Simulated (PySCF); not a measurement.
Geometry:
```
atom   x (Å)   y (Å)   z (Å)
 Cl1  -0.850  -1.096   2.193
  C2  -0.927  -1.649   0.493
 Ge3  -0.077  -0.284  -0.658
 Ge4  -1.309   1.778  -0.348
 Ge5   2.236  -0.096   0.044
  H6  -1.984  -1.797   0.232
  H7  -0.407  -2.615   0.427
  H8  -0.169  -0.768  -2.125
  H9  -2.822   1.484  -0.340
 H10  -1.005   2.757  -1.498
 H11  -0.921   2.444   0.983
 H12   2.818  -1.501   0.296
 H13   3.071   0.595  -1.050
 H14   2.339   0.728   1.338
```

Geometry: PBE0-D3(BJ)/def2-SVP; GIAO absolute shieldings from PySCF, gas phase, non-relativistic, averaged over equivalent atoms.

At wB97X-D/pcSseg-1 (209 basis functions, 27 s wall time on 1 thread of an x86-64 server CPU, shared host):
| atoms | σ (ppm) |
| --- | --- |
| Cl1 | 909.3 |
| C2 | 150.2 |
| Ge3 | 1527.0 |
| Ge4/Ge5 | 1650.1 |
| H8 | 27.20 |
| H9/H10/H11/H12/H13/H14 | 27.68 |
| H6/H7 | 28.29 |

Question: What do these become at PBE0/pcSseg-1?

Answer: 
| atoms | σ at PBE0/pcSseg-1 | change |
| --- | --- | --- |
| Cl1 | 901.0 | -8.3 |
| C2 | 148.5 | -1.7 |
| Ge3 | 1528.4 | +1.4 |
| Ge4/Ge5 | 1648.7 | -1.4 |
| H8 | 26.98 | -0.22 |
| H9/H10/H11/H12/H13/H14 | 27.52 | -0.16 |
| H6/H7 | 28.05 | -0.24 |

The largest change is at Cl1 (chlorine bonded to C). Cost: 209 basis functions, 20 s wall time on 1 thread of an x86-64 server CPU, shared host.

Relativistic effects, spin–orbit coupling among them, are left out; they matter for Ge and for the light atoms bonded to it. Carbons that carry Cl, above all several Cl atoms, come out too deshielded, partly because spin–orbit coupling is missing.
